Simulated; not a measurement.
`BC[NH][GeH3]` + `CNC` → `BN(C)C` + `C[NH][GeH3]` at 298.15 K and 1 bar (ligand exchange at a B–C bond).

Isolated molecules relaxed with PBE0-D4/def2-TZVP; ΔE leaves out vibrations. CCSD(T)/CBS is the MP2 limit (def2-TZVPP, def2-QZVPP) plus CCSD(T) − MP2 in def2-TZVPP, frozen cores. For Ge outer-core shells are correlated without core-valence functions, which leaves a few kJ/mol of doubt a bond. Scalar relativity is left out up to krypton. One conformer a species, not always the lowest.

```tsv
species	CCSD(T)/CBS energy (Eh)	H − E (kJ/mol)	S (J/(mol·K))
`BC[NH][GeH3]`	-2198.43305	247.0	340.4
`CNC`	-135.00321	256.9	271.4
`BN(C)C`	-160.43703	291.9	289.5
`C[NH][GeH3]`	-2173.06430	220.1	309.9
```

H − E and S are ideal-gas, rigid-rotor, harmonic terms from PBE0-D4/def2-TZVP, for one conformer and one mirror image of each species. 1 Eh = 2625.50 kJ/mol, R = 8.31446 J/(mol·K).

By hand: ΔE, ΔH, ΔS and ΔG.

ΔE = (-160.43703) + (-2173.06430) − (-2198.43305) − (-135.00321) = -0.06507 Eh = -170.8 kJ/mol. Δ(H − E) = 291.9 + 220.1 − 247.0 − 256.9 = 8.1, so ΔH = -162.7 kJ/mol. ΔS = 289.5 + 309.9 − 340.4 − 271.4 = -12.4 J/(mol·K). ΔG = -162.7 − 298.15 × (-12.4)/1000 = -159.0 kJ/mol.

By hand: the equilibrium constant, and the temperature at which ΔG would vanish if ΔH and ΔS stayed fixed.

log₁₀ K = −ΔG/(RT ln 10) = 27.9. ΔG = 0 at ΔH/ΔS = 13121 K, far beyond where these terms or the molecules hold.

The number of gas molecules stays the same, so ΔS is small and ΔH decides. A doubt of 5 kJ/mol in ΔE shifts log₁₀ K by 0.9 here. Other conformers and mirror images would add mixing entropy, several J/(mol·K) or more a flexible species. These are equilibria of isolated gas molecules and say nothing of rates. Largest T1 diagnostic: 0.012 (customary marks: 0.02 for closed shells, 0.045 for open ones).

Wall-clock times of runs on species here (10 to 12 atoms): PBE0-D4/def2-TZVPP single point (4 runs), 1.8 to 6 s each; MP2/def2-QZVPP single point (4 runs), 12 to 55 s each; PBE0-D4/def2-TZVP relaxation (4 runs), 12 to 48 s each; PBE0-D4/def2-TZVP vibrational analysis (4 runs), 67 s to 5 min each; CCSD(T)/def2-TZVPP single point (4 runs), 26 s to 3.8 min each. They ran on 2 to 4 threads of Arm Neoverse V2 (where recorded). Some hosts were shared, so the times are rough. The program was a development build.
